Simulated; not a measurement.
CH3Cl3Sn (`[CH3][Sn]([Cl])([Cl])[Cl]`). Charge 0, multiplicity 1. Sn takes the def2 core potential.

| atom | x (Å) | y (Å) | z (Å) |
| --- | --- | --- | --- |
| C1 | 0.930 | -0.060 | -0.837 |
| Sn2 | -0.639 | 0.041 | 0.575 |
| Cl3 | -2.384 | 1.361 | -0.162 |
| Cl4 | -1.527 | -2.040 | 1.036 |
| Cl5 | 0.063 | 0.927 | 2.589 |
| H6 | 0.541 | -0.500 | -1.754 |
| H7 | 1.292 | 0.950 | -1.023 |
| H8 | 1.725 | -0.679 | -0.425 |

Q: List the harmonic frequencies (cm⁻¹, unscaled) at PBE0-D4/def2-TZVP. (An estimate is asked.)

A: The calculation gave: 68, 101, 101, 127, 127, 129, 369, 386, 386, 551, 792, 792, 1226, 1443, 1443, 3079, 3189, 3189.

Q: Is this a minimum?

A: Yes, all 18 modes are real.

Q: Give the ideal-gas thermochemistry at 298.15 K and 1 bar (rigid rotor, harmonic oscillator; point group C3v, symmetry number 3).

A: Zero-point energy 104.7 kJ/mol; H(298) − E = 129.5 kJ/mol; entropy 393.0 J/(mol·K), of which translation 177.2, rotation 114.6, vibration 101.2; G(298) − E = 12.3 kJ/mol. Modes under 100 cm⁻¹ are hindered rotations or soft bends, so the harmonic entropy is rough.

Wall times of runs on this molecule (8 atoms): PBE0-D4/def2-TZVP relaxation, 21 s; PBE0-D4/def2-TZVP vibrational analysis, 2.9 min. They ran on 4 threads of Intel Xeon Platinum 8488C. The hosts were shared, so the times are rough. The program was a development build.
